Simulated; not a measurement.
`[F][GeH2][NH][GeH3]` + `CS[SiH3]` → `CS[SiH2][GeH3]` + `[NH2][GeH2][F]`  (formal exchange of groups at a Ge–N bond)

Computed with an electronic-structure code on PBE0-D4/def2-TZVP structures; ΔE is electronic, products minus reactants. CBS: MP2 limit from def2 TZ/QZ plus the TZ coupled-cluster correction, frozen cores. DFT in def2-TZVPP. For Ge outer-core shells are correlated without core-valence functions, which leaves a few kJ/mol of doubt a bond. Scalar relativity is left out up to krypton. One conformer a species, not always the lowest.

`[F][GeH2][NH][GeH3]`:

Cartesian coordinates in Å:
```
F -1.722 0.822 -1.724
Ge -1.599 -0.045 -0.208
N 0.060 -0.734 -0.014
Ge 1.580 0.231 0.381
H -1.841 1.012 0.872
H -2.634 -1.171 -0.309
H 0.221 -1.599 -0.511
H 1.096 1.487 1.119
H 2.355 0.622 -0.891
H 2.483 -0.626 1.284
```

`CS[SiH3]`:

Z-matrix (Å, degrees):
```
C
S 1 1.816
H 1 1.090 2 106.8
H 1 1.090 2 111.1 3 118.6
H 1 1.090 2 111.1 3 -118.6
Si 2 2.124 1 99.1 3 -180.0
H 6 1.483 2 106.4 1 179.9
H 6 1.488 2 111.1 1 60.0
H 6 1.488 2 111.1 1 -60.2
```

`CS[SiH2][GeH3]`:

```xyz
12

C    -1.763    1.181    0.026
S    -0.142    1.930   -0.302
Si    1.124    0.455    0.571
Ge    0.978   -1.637   -0.560
H    -1.868    0.222   -0.480
H    -2.510    1.871   -0.366
H    -1.926    1.056    1.097
H     0.784    0.264    2.010
H     2.501    1.001    0.460
H     1.479   -1.498   -2.006
H    -0.478   -2.135   -0.603
H     1.820   -2.710    0.154
```

`[NH2][GeH2][F]`:

Cartesian coordinates in Å:
```
N 1.000 0.506 -0.279
Ge -0.668 -0.153 -0.028
F -0.713 -1.306 1.290
H 1.374 1.069 0.470
H 1.698 -0.155 -0.590
H -1.091 -0.945 -1.267
H -1.600 0.983 0.403
```

Task: Is it downhill or uphill in electronic energy at CCSD(T)/CBS, and by how much? (Estimate.)

Result: The calculation gave: Downhill: ΔE = -2.7 kcal/mol.

Task: What do these levels give: PBE-D4, ωB97M-V, BLYP, HF/def2-QZVPP, MP2/def2-QZVPP, SCS-MP2/def2-QZVPP? (Best estimate.)

Result: the program gave: PBE-D4 -6.8, ωB97M-V -2.8, BLYP -3.9, HF/def2-QZVPP 2.1, MP2/def2-QZVPP -1.3, SCS-MP2/def2-QZVPP -0.1 kcal/mol.

Largest T1 diagnostic among the species: 0.012.

In def2-TZVPP, CCSD(T) changes the Hartree–Fock value by −3.4 kcal/mol (the triples alone add −0.3 kcal/mol) and MP2 changes it by −2.6 kcal/mol. From PBE to PBE0 (25 % exact exchange), in def2-TZVPP and without D4, ΔE moves by +1.1 kcal/mol. Leaving LDA and LC-ωPBE aside and taking each functional with its dispersion term where it has one, the values, not all of them listed here, spread over 4.8 kcal/mol, from PBE-D4 to B2PLYP.

Wall times of runs on species here (7 to 12 atoms): PBE-D4/def2-TZVPP single point (4 runs), 1.1 to 3.4 s each on 2 to 4 threads; LC-wPBE/def2-TZVPP single point (4 runs), 1.2 to 4 s each on 2 to 4 threads; MP2/def2-QZVPP single point (3 runs), 6.5 to 17 s each on 2 to 4 threads, plus one NVIDIA H100 GPU for one of the runs; CCSD(T)/def2-QZVPP single point, 8 s on one NVIDIA H100 GPU, with 2 threads; CCSD(T)/def2-TZVPP single point (4 runs), 4.3 to 56 s each on 2 to 4 threads, plus one NVIDIA H100 GPU for 2 of the runs; PBE0-D4/def2-TZVP vibrational analysis (4 runs), 39 s to 1.7 min each on 2 to 4 threads, plus one NVIDIA H100 GPU for one of the runs. They ran on various AMD EPYC, Arm Neoverse and Intel Xeon processors. The hosts and some GPUs were shared, so the times are rough. The program was a development build.
